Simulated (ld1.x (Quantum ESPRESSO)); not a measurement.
# LDA (PZ) RRKJ dataset for Dy, scalar-relativistic all-electron reference.

Input for ld1.x (Quantum ESPRESSO) 7.5:

```
&input
   title='Dy', zed=66., rel=1, dft='PZ', iswitch=3,
   config='[Xe] 4f9 5d1 6s2 6p0',
   nld=4, rlderiv=2.65, eminld=-6.0, emaxld=5.0, deld=0.02
 /
 &inputp
   pseudotype=2, tm=.false., rho0=0.005, lloc=-1, rcloc=1.10,
   nlcc=.true., new_core_ps=.true.,
   file_pseudopw='Dy.UPF', file_wfcaegen='ae.wfc', file_wfcncgen='nc.wfc', file_beta='beta', file_chi='chi'
 /
4
5S  1  0   2.00   0.00  1.65  1.65  0.0
5P  2  1   6.00   0.00  2.45  2.45  0.0
5D  3  2   1.00   0.00  2.10  2.10  0.0
4F  4  3   9.00   0.00  0.85  0.85  0.0
 &test
   configts(1)='4f9 5s2 5p6 5d1 6s2 6p0'
 /
```

Command:

```bash
ld1.x < Dy.in > Dy.out
```

Resulting log (shortened: banner, matrices, multipoles, cross overlaps and the repeated all-electron block are left out):

```
[... start of the log left out ...]

      Wfc   5D  rcut= 2.086  Estimated cut-off energy=       52.91 Ry
      This function has    0 nodes for 0 < r <    2.086

      Wfc   4F  rcut= 0.848  Estimated cut-off energy=      409.68 Ry
      This function has    0 nodes for 0 < r <    0.848

       Warning: n=2, l=0 expected 1 nodes, found 2
       Setting wfc to zero for this iteration
       (This warning will only be printed once per wavefunction)

     ------------------- End of pseudopotential generation -------------------

     Computing logarithmic derivative in   2.66210

       Warning: n=2, l=1 expected 0 nodes, found 1
       Setting wfc to zero for this iteration
       (This warning will only be printed once per wavefunction)

       Warning: n=4, l=3 expected 0 nodes, found 1
       Setting wfc to zero for this iteration
       (This warning will only be printed once per wavefunction)

       Warning: n=1, l=0 expected 0 nodes, found 2
       Setting wfc to zero for this iteration
       (This warning will only be printed once per wavefunction)

     [... 2 repeated lines left out ...]
       (This warning will only be printed once per wavefunction)

 %%%%%%%%%%%%%%%%%%%%%%%%%%%%%%%%%%%%%%%%%%%%%%%%%%%%%%%%%%%%%%%%%%%%%%%%%%%%%%
     Error in routine run_pseudo (1):
     Errors in PS-KS equation
 %%%%%%%%%%%%%%%%%%%%%%%%%%%%%%%%%%%%%%%%%%%%%%%%%%%%%%%%%%%%%%%%%%%%%%%%%%%%%%

     stopping ...
```

The run stopped because the pseudo-atom solver did not find the valence states with the expected number of nodes, which is the usual sign of a ghost state.

The run took about 0.93 s on one core of a shared server CPU.
